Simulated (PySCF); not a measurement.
H8NSi3, charge +1, singlet, at a GFN2-xTB geometry (a state made from the parent by changing its charge); SCAN/STO-3G run with PySCF.

The PySCF input:
```python
from pyscf import gto, scf, dft

mol = gto.Mole()
mol.atom = '''
    Si   -1.550753    0.897164   -0.069124
    N    -0.109989    0.063632   -0.004903
    Si    0.014760   -1.749102   -0.268227
    Si    1.503498    0.870738    0.335902
    H    -2.776093    0.168033   -0.332544
    H    -1.545225    2.331998    0.139924
    H     0.782298   -1.879565   -1.500358
    H    -1.375201   -2.185253   -0.386892
    H     0.692071   -2.245250    0.922461
    H     1.915133    0.319008    1.620594
    H     1.183380    2.296228    0.378342
    H     2.348492    0.486180   -0.786929
'''
mol.basis = 'sto-3g'
mol.charge = 1
mol.spin = 0
mol.verbose = 5
mol.build()

mf = dft.RKS(mol)
mf.xc = 'scan'
mf.grids.prune = None
mf.kernel()
```

What the program printed (banner, timings and long lists left out):

```
PySCF version 2.14.0

[INPUT] verbose = 5
[INPUT] max_memory = 4000
[INPUT] num. atoms = 12
[INPUT] num. electrons = 56
[INPUT] charge = 1
[INPUT] spin (= nelec alpha-beta = 2S) = 0
[INPUT] symmetry False subgroup None
[INPUT] Mole.unit = angstrom
[INPUT] Symbol           X                Y                Z      unit          X                Y                Z       unit  Magmom
[...]
[INPUT] ---------------- BASIS SET ----------------
[INPUT] l, kappa, [nprim/nctr], expnt,             c_1 c_2 ...
[INPUT] N
[...]
                                18.052312         0.53532814
                                4.8856602         0.44463454
[...]
                                0.8784966         0.39951283
                                0.2857144         0.70011547
[...]
                                0.8784966         0.60768372
                                0.2857144         0.39195739
[INPUT] Si
[...]
                                74.28083305       0.5353281423
                                20.10329229       0.4446345422
[...]
                                5.389706871       0.3995128261
                                1.752899952       0.7001154689
[...]
                                0.4125648801      0.2255954336
                                0.1614750979      0.900398426
[...]
                                5.389706871       0.6076837186
                                1.752899952       0.3919573931
[...]
                                0.4125648801      0.5951670053
                                0.1614750979      0.462001012
[INPUT] H
[...]
                                0.62391373        0.53532814
                                0.1688554         0.44463454

nuclear repulsion = 277.314930155045
number of shells = 26
number of NR pGTOs = 120
number of NR cGTOs = 40
basis = sto-3g
ecp = {}

******** <class 'pyscf.dft.rks.RKS'> ********
method = RKS
initial guess = minao
damping factor = 0
level_shift factor = 0
DIIS = <class 'pyscf.scf.diis.CDIIS'>
diis_start_cycle = 1
diis_space = 8
diis_damp = 0
SCF conv_tol = 1e-09
SCF conv_tol_grad = None
SCF max_cycles = 50
direct_scf = True
direct_scf_tol = 1e-13
XC library pyscf.dft.libxc version 7.1.2
    S. Lehtola, C. Steigemann, M. J. T. Oliveira, and M. A. L. Marques,  SoftwareX 7, 1–5 (2018)
XC functionals = scan
    J. Sun, A. Ruzsinszky, and J. P. Perdew,  Phys. Rev. Lett. 115, 036402 (2015)
    J. Sun, A. Ruzsinszky, and J. P. Perdew,  Phys. Rev. Lett. 115, 036402 (2015)
radial grids:
    Treutler-Ahlrichs [JCP 102, 346 (1995); DOI:10.1063/1.469408] (M4) radial grids

becke partition: Becke, JCP 88, 2547 (1988); DOI:10.1063/1.454033
pruning grids: None
grids dens level: 3
symmetrized grids: False
atomic radii adjust function: <function treutler_atomic_radii_adjust>
small_rho_cutoff = 0
Set gradient conv threshold to 3.16228e-05
Initial guess from minao.
atom Si rad-grids = 80, ang-grids = [434, 434, 434, 434, 434, 434, 434, 434, 434, 434, 434, 434, 434, 434, 434, 434, 434, 434, 434, 434, 434, 434, 434, 434, 434, 434, 434, 434, 434, 434, 434, 434, 434, 434, 434, 434, 434, 434, 434, 434, 434, 434, 434, 434, 434, 434, 434, 434, 434, 434, 434, 434, 434, 434, 434, 434, 434, 434, 434, 434, 434, 434, 434, 434, 434, 434, 434, 434, 434, 434, 434, 434, 434, 434, 434, 434, 434, 434, 434, 434]
atom N rad-grids = 75, ang-grids = [302, 302, 302, 302, 302, 302, 302, 302, 302, 302, 302, 302, 302, 302, 302, 302, 302, 302, 302, 302, 302, 302, 302, 302, 302, 302, 302, 302, 302, 302, 302, 302, 302, 302, 302, 302, 302, 302, 302, 302, 302, 302, 302, 302, 302, 302, 302, 302, 302, 302, 302, 302, 302, 302, 302, 302, 302, 302, 302, 302, 302, 302, 302, 302, 302, 302, 302, 302, 302, 302, 302, 302, 302, 302, 302]
atom H rad-grids = 50, ang-grids = [302, 302, 302, 302, 302, 302, 302, 302, 302, 302, 302, 302, 302, 302, 302, 302, 302, 302, 302, 302, 302, 302, 302, 302, 302, 302, 302, 302, 302, 302, 302, 302, 302, 302, 302, 302, 302, 302, 302, 302, 302, 302, 302, 302, 302, 302, 302, 302, 302, 302]
tot_boxes 3808, boxes in each direction [15 14 12]
Padding 6 grids
tot grids = 247616
nelec by numeric integration = 56.3486348276344
E1 = -1820.9309480605184  E2 = 626.8325442051728  Ecoul = 699.4178331362434  Exc = -72.58528893107064
init E= -916.783473700301
cond(S) = 7.396364045082216
[...]
  mo_energy =
[-6.51091735e+01 -6.51091386e+01 -6.50909415e+01 -1.42172093e+01
 -5.05976908e+00 -5.05909198e+00 -5.04733469e+00 -3.34654222e+00
 -3.34569218e+00 -3.34537555e+00 -3.34518674e+00 -3.34483878e+00
 -3.34376588e+00 -3.33541329e+00 -3.33436134e+00 -3.32954757e+00
 -9.39377129e-01 -6.07230967e-01 -6.02562831e-01 -5.35808737e-01
 -4.54568941e-01 -4.52649532e-01 -4.45027898e-01 -3.94719768e-01
 -3.92462598e-01 -3.87206635e-01 -3.80048353e-01 -3.51155047e-01
 -8.24176345e-02  1.49424134e-02  9.68111680e-02  1.25925063e-01
  1.40601331e-01  1.51040458e-01  2.00148400e-01  2.36476124e-01
  2.48657166e-01  2.61470517e-01  2.70922751e-01  3.10420323e-01]
nelec by numeric integration = 56.000017343734584
E1 = -1813.246512067694  E2 = 618.9633860355706  Ecoul = 691.5795871057544  Exc = -72.61620107018379
cycle= 1 E= -916.968195877079  delta_E= -0.185  |g|= 0.679  |ddm|= 3.89
[...]
  mo_energy =
[-6.55960503e+01 -6.53782203e+01 -6.53781503e+01 -1.36400206e+01
 -5.46695019e+00 -5.26757977e+00 -5.26697577e+00 -3.76033854e+00
 -3.75204007e+00 -3.75032095e+00 -3.55608820e+00 -3.55528571e+00
 -3.55473222e+00 -3.55359400e+00 -3.55337604e+00 -3.55329387e+00
 -8.17538885e-01 -7.03150402e-01 -6.35245415e-01 -5.99026987e-01
 -5.75672863e-01 -4.69507245e-01 -4.52787061e-01 -4.37822716e-01
 -4.27747990e-01 -3.87700872e-01 -3.50734099e-01 -3.30509640e-01
 -7.26717602e-02 -6.77242069e-02  4.93331990e-02  7.72106489e-02
  9.81726619e-02  1.03783376e-01  1.35532120e-01  1.85006810e-01
  2.05540497e-01  2.18538647e-01  2.76800763e-01  2.95417409e-01]
nelec by numeric integration = 56.000018848172616
[...]
 -4.53190954e-01 -4.51740215e-01 -4.37525638e-01 -3.83654993e-01
 -1.97816020e-01 -6.74965629e-02  1.40265160e-02  6.02213966e-02
  8.03518502e-02  9.02642999e-02  1.15740796e-01  1.62557539e-01
  1.77833015e-01  1.83889539e-01  1.89418446e-01  1.99471529e-01]
nelec by numeric integration = 56.000017830357535
E1 = -1813.8393542997583  E2 = 619.3854254580084  Ecoul = 691.8411318753581  Exc = -72.45570641734965
cycle= 5 E= -917.138998686705  delta_E= -6.83e-05  |g|= 0.00279  |ddm|= 0.0264
[...]
  mo_energy =
[-6.53646064e+01 -6.53130587e+01 -6.53130154e+01 -1.41339062e+01
 -5.28680596e+00 -5.23161003e+00 -5.23095527e+00 -3.57402832e+00
 -3.57338621e+00 -3.57284721e+00 -3.52030171e+00 -3.51930388e+00
 -3.51749949e+00 -3.51666665e+00 -3.51636216e+00 -3.51623656e+00
 -9.66361633e-01 -6.90984801e-01 -6.67265589e-01 -6.21864517e-01
 -5.33416633e-01 -5.18600837e-01 -4.93067658e-01 -4.63746712e-01
 -4.53420183e-01 -4.51827961e-01 -4.37853039e-01 -3.84025749e-01
 -1.98112170e-01 -6.75851489e-02  1.40862491e-02  6.01224903e-02
  8.02120665e-02  9.01475450e-02  1.15573846e-01  1.62451022e-01
  1.77709157e-01  1.83702006e-01  1.89231836e-01  1.99469886e-01]
nelec by numeric integration = 56.000017832294354
E1 = -1813.8447024668685  E2 = 619.3907711666196  Ecoul = 691.847028074743  Exc = -72.45625690812338
cycle= 6 E= -917.139001145204  delta_E= -2.46e-06  |g|= 0.000795  |ddm|= 0.00409
[...]
  mo_energy =
[-6.53641607e+01 -6.53131573e+01 -6.53131107e+01 -1.41338358e+01
 -5.28643658e+00 -5.23169135e+00 -5.23103642e+00 -3.57364753e+00
 -3.57302029e+00 -3.57248119e+00 -3.52038409e+00 -3.51938607e+00
 -3.51758048e+00 -3.51674808e+00 -3.51644328e+00 -3.51631769e+00
 -9.66312397e-01 -6.90928210e-01 -6.67284383e-01 -6.21846698e-01
 -5.33377376e-01 -5.18568310e-01 -4.93096181e-01 -4.63752868e-01
 -4.53425384e-01 -4.51881168e-01 -4.37845686e-01 -3.83971088e-01
 -1.97978072e-01 -6.75433343e-02  1.40999514e-02  6.01124790e-02
  8.01845720e-02  9.01201017e-02  1.15586212e-01  1.62402543e-01
  1.77666595e-01  1.83720529e-01  1.89303165e-01  1.99505672e-01]
nelec by numeric integration = 56.000017831123955
E1 = -1813.8440730132065  E2 = 619.3901414591503  Ecoul = 691.8464786548329  Exc = -72.45633719568269
cycle= 7 E= -917.139001399011  delta_E= -2.54e-07  |g|= 0.000129  |ddm|= 0.00148
[...]
  mo_energy =
[-6.53642240e+01 -6.53131441e+01 -6.53130979e+01 -1.41339012e+01
 -5.28649320e+00 -5.23168090e+00 -5.23102601e+00 -3.57370437e+00
 -3.57307808e+00 -3.57253834e+00 -3.52037359e+00 -3.51937562e+00
 -3.51757034e+00 -3.51673780e+00 -3.51643306e+00 -3.51630751e+00
 -9.66338722e-01 -6.90950228e-01 -6.67282731e-01 -6.21857098e-01
 -5.33398323e-01 -5.18582296e-01 -4.93093224e-01 -4.63763148e-01
 -4.53422870e-01 -4.51868792e-01 -4.37843846e-01 -3.83993262e-01
 -1.98016624e-01 -6.75660159e-02  1.40829245e-02  6.01063490e-02
  8.01936800e-02  9.01265894e-02  1.15585316e-01  1.62412955e-01
  1.77674468e-01  1.83714888e-01  1.89279052e-01  1.99492122e-01]
nelec by numeric integration = 56.000017831233485
E1 = -1813.8446621740918  E2 = 619.3907306156482  Ecoul = 691.8470826823359  Exc = -72.45635206668767
cycle= 8 E= -917.139001403399  delta_E= -4.39e-09  |g|= 6.48e-05  |ddm|= 0.00024
[...]
  mo_energy =
[-6.53642110e+01 -6.53131483e+01 -6.53131023e+01 -1.41339110e+01
 -5.28648224e+00 -5.23168514e+00 -5.23103025e+00 -3.57369295e+00
 -3.57306738e+00 -3.57252768e+00 -3.52037798e+00 -3.51937999e+00
 -3.51757451e+00 -3.51674198e+00 -3.51643726e+00 -3.51631171e+00
 -9.66342255e-01 -6.90948726e-01 -6.67286338e-01 -6.21856625e-01
 -5.33394151e-01 -5.18583961e-01 -4.93097006e-01 -4.63763918e-01
 -4.53425902e-01 -4.51872656e-01 -4.37847576e-01 -3.83995284e-01
 -1.98013871e-01 -6.75639977e-02  1.40833532e-02  6.01033883e-02
  8.01902228e-02  9.01236315e-02  1.15583450e-01  1.62409198e-01
  1.77670727e-01  1.83713512e-01  1.89279160e-01  1.99493909e-01]
nelec by numeric integration = 56.00001783120592
E1 = -1813.84484599786  E2 = 619.3909144378957  Ecoul = 691.8472801357394  Exc = -72.4563656978437
cycle= 9 E= -917.139001404919  delta_E= -1.52e-09  |g|= 8.64e-06  |ddm|= 8.86e-05
[...]
  mo_energy =
[-6.53642096e+01 -6.53131490e+01 -6.53131028e+01 -1.41339135e+01
 -5.28648113e+00 -5.23168567e+00 -5.23103077e+00 -3.57369182e+00
 -3.57306626e+00 -3.57252664e+00 -3.52037850e+00 -3.51938051e+00
 -3.51757504e+00 -3.51674254e+00 -3.51643780e+00 -3.51631223e+00
 -9.66343328e-01 -6.90948902e-01 -6.67286873e-01 -6.21856705e-01
 -5.33394149e-01 -5.18584458e-01 -4.93097374e-01 -4.63764311e-01
 -4.53426272e-01 -4.51872788e-01 -4.37848103e-01 -3.83995853e-01
 -1.98013921e-01 -6.75642971e-02  1.40830634e-02  6.01028353e-02
  8.01900343e-02  9.01234175e-02  1.15583165e-01  1.62408914e-01
  1.77670393e-01  1.83713120e-01  1.89278800e-01  1.99493796e-01]
nelec by numeric integration = 56.00001783119864
E1 = -1813.8448775732975  E2 = 619.3909460133061  Ecoul = 691.8473139329132  Exc = -72.45636791960709
cycle= 10 E= -917.139001404946  delta_E= -2.73e-11  |g|= 4.48e-07  |ddm|= 1.23e-05
[...]
  mo_energy =
[-6.53642098e+01 -6.53131489e+01 -6.53131028e+01 -1.41339132e+01
 -5.28648125e+00 -5.23168562e+00 -5.23103073e+00 -3.57369195e+00
 -3.57306638e+00 -3.57252676e+00 -3.52037845e+00 -3.51938046e+00
 -3.51757499e+00 -3.51674249e+00 -3.51643776e+00 -3.51631219e+00
 -9.66343173e-01 -6.90948872e-01 -6.67286810e-01 -6.21856691e-01
 -5.33394139e-01 -5.18584355e-01 -4.93097371e-01 -4.63764268e-01
 -4.53426210e-01 -4.51872844e-01 -4.37847976e-01 -3.83995779e-01
 -1.98013888e-01 -6.75642495e-02  1.40831066e-02  6.01029013e-02
  8.01900476e-02  9.01234184e-02  1.15583218e-01  1.62408897e-01
  1.77670391e-01  1.83713197e-01  1.89278866e-01  1.99493816e-01]
nelec by numeric integration = 56.000017831200694
E1 = -1813.8448729446675  E2 = 619.3909413846761  Ecoul = 691.8473089679065  Exc = -72.45636758323036
Extra cycle  E= -917.139001404946  delta_E=    0  |g|= 9.91e-07  |ddm|= 1.98e-06
converged SCF energy = -917.139001404946
```
